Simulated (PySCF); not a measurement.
Predicted microwave data (PBE0-D3(BJ)/def2-SVP geometry optimisation, gas phase in PySCF) for one isomer of C6H13OP:

```
Rotational constants : A = 2032, B = 1720, C = 1198 MHz
Dipole components    : |μa| = 0.86 D, |μb| = 3.48 D, |μc| = 2.01 D
Inertial defect      : -120.64 u·Å²
κ                    : 0.25
```

Problem. Which structure is it? (One computed conformer of each.)
A. `[CH3:1][C@@H:2]1[CH2:3][CH2:4][C@@H:5]([CH3:6])[PH:7]1=[O:8]` with C1–C2–C3–C4 -158°, C2–C3–C4–C5 49°, C3–C4–C5–C6 -165°, C4–C5–P7–O8 140°
B. `[CH3:1][C:2]([CH3:3])=[P:4][CH2:5][CH2:6][CH2:7][OH:8]` with C2–P4–C5–C6 82°, P4–C5–C6–C7 70°, C5–C6–C7–O8 -55°, C6–C7–O8–H -53°
C. `[CH3:1][CH2:2][C@@H:3]1[C@H:4]([CH3:5])[P@@:6]1([CH3:7])=[O:8]` with C1–C2–C3–C4 162°
D. `[CH3:1][CH:2]([CH3:3])[P@@:4]1(=[O:5])[CH2:6][C@H:7]1[CH3:8]` with C1–C2–P4–O5 63°
E. `[CH3:1][C@@H:2]1[CH2:3][C@@H:4]([CH3:5])[P@H:6](=[O:7])[CH2:8]1` with C1–C2–C3–C4 -73°, C2–C3–C4–C5 -156°, C3–C4–P6–O7 127°, C4–P6–C8–C2 24°
F. `[CH3:1][C@H:2]1[CH2:3][CH2:4][P@H:5](=[O:6])[CH2:7][CH2:8]1` with C1–C2–C3–C4 -175°, C2–C3–C4–P5 -58°, C3–C4–P5–O6 176°, C4–P5–C7–C8 -48°

Solution. E. It is C[C@@H]1C[C@@H](C)[P@H](=O)C1, an asymmetric top, point group C1. The candidates at the same level (rigid rotor, commonest isotopes):

```csv
SMILES,A (MHz),B (MHz),C (MHz),μa (D),μb (D),μc (D),Δ (u·Å²),point group,rotor
CC(C)[P@@]1(=O)C[C@H]1C,2264,1370,1162,0.99,3.21,2.15,-157.28,C1,asymmetric top
CC[C@@H]1[C@H](C)[P@@]1(C)=O,1937,1413,1109,2.85,2.32,2.18,-162.79,C1,asymmetric top
C[C@H]1CC[P@H](=O)CC1,3715,1103,912.3,4.50,0.00,0.47,-40.10,Cs,asymmetric top
C[C@@H]1CC[C@@H](C)[PH]1=O,2408,1572,1053,1.08,3.68,1.36,-51.40,C1,asymmetric top
C[C@@H]1C[C@@H](C)[P@H](=O)C1,2032,1720,1198,0.86,3.48,2.01,-120.64,C1,asymmetric top
CC(C)=PCCCO,2819,964.1,860.4,0.78,2.59,1.40,-116.09,C1,asymmetric top
```

`CC(C)[P@@]1(=O)C[C@H]1C` has B 20 % too low; `C[C@H]1CC[P@H](=O)CC1` has A 83 % too high; `CC[C@@H]1[C@H](C)[P@@]1(C)=O` has B 18 % too low; `C[C@@H]1CC[C@@H](C)[PH]1=O` has A 18 % too high; `CC(C)=PCCCO` has B 44 % too low. No structure here is proved a minimum.

Timing: 6 timed runs behind this (PBE0-D3(BJ)/def2-SVP geometry optimisation; inputs of 21 atoms) took 2.1 to 3.5 min of wall time each (median 2.7 min), on one thread of various Arm Neoverse and Intel Xeon processors. The hosts were shared, so the times are rough.
